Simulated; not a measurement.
Results of a calculation; reference values are marked as such.
Species: Ac52+. Configuration: [Kr] 4d1 (the NIST ground configuration). Level of theory: non-relativistic Kohn-Sham, PBE, spin-polarised, spherical densities, point nucleus; open shells are filled with parallel spins first (spin-orbit coupling, left out, can overturn this in heavy ions); relativity is left out, which matters for an element this heavy (a radial shooting solver on a logarithmic mesh with Libxc functionals).

Normalised radial functions P(r) = r R(r), r in bohr:

```
   r/bohr * 4s up, o 4p up, + 4d down (the largest magnitude, 2.07, reaches the edge; | marks zero, & curves that meet)
0.0005648                             &*
0.0006368                             &*
0.0007179                             &*
0.0008095                             & *
0.0009127                             & *
 0.001029                             & *
  0.00116                             & *
 0.001308                             & *
 0.001475                             &  *
 0.001663                             &  *
 0.001875                             &  *
 0.002097                             &   *
 0.002365                             &   *
 0.002666                             &   *
 0.003006                             &    *
 0.003389                             +o   *
 0.003821                             +o    *
 0.004309                             +o    *
 0.004858                             +o    *
 0.005477                             +o     *
 0.006176                             + o    *
 0.006963                             + o    *
 0.007851                             + o    *
 0.008852                             +  o   *
 0.009981                             +   o  *
  0.01125                             +   o  *
  0.01269                             +    o*
  0.01431                             |+   *o
  0.01613                             |+  *  o
  0.01819                             |+ *    o
   0.0205                             |*+      o
  0.02312                            *| +       o
  0.02586                          *  |  +       o
  0.02916                       *     |   +       o
  0.03287                     *       |    +      o
  0.03706                   *         |     +     o
  0.04179                  *          |      +   o
  0.04712                 *           |        +o
  0.05312                 *           |       o  +
   0.0599                   *         |   o        +
  0.06753                      *      |o             +
  0.07614                         o * |               +
  0.08585                     o       |  *             +
   0.0968                o            |       *        +
   0.1091             o               |            *  +
   0.1231            o                |            +  *
   0.1387             o               |        +       *
   0.1564                 o           |   +          *
   0.1764                       o  +  |        *
   0.1989                   +         |*o
   0.2242            +        *       |          o
   0.2528       +    *                |                  o
    0.285   + *                       |                       o
   0.3188  &                          |                          o
   0.3595  * +                        |                         o
   0.4053     *  +                    |                      o
    0.457           * +               |                 o
   0.5152                 *+          |           o
   0.5809                      &      |      o
    0.655                         &   |   o
   0.7385                           & | o
   0.8327                            &|o
   0.9388                             &
    1.059                             &
```

4s up: eigenvalue -3220.5 eV, 3 radial nodes at r = 0.0216, 0.0804, 0.203 bohr, <r> = 0.340 bohr, 90 % of the charge inside 0.478 bohr. 4p up: eigenvalue -3106.2 eV, 2 radial nodes at r = 0.0686, 0.194 bohr, <r> = 0.335 bohr, 90 % of the charge inside 0.476 bohr. 4d down (empty): eigenvalue -2900.4 eV, 1 radial node at r = 0.168 bohr, <r> = 0.321 bohr, 90 % of the charge inside 0.465 bohr.

Run time: the calculation behind this took 0.12 s on one thread (processor not recorded).
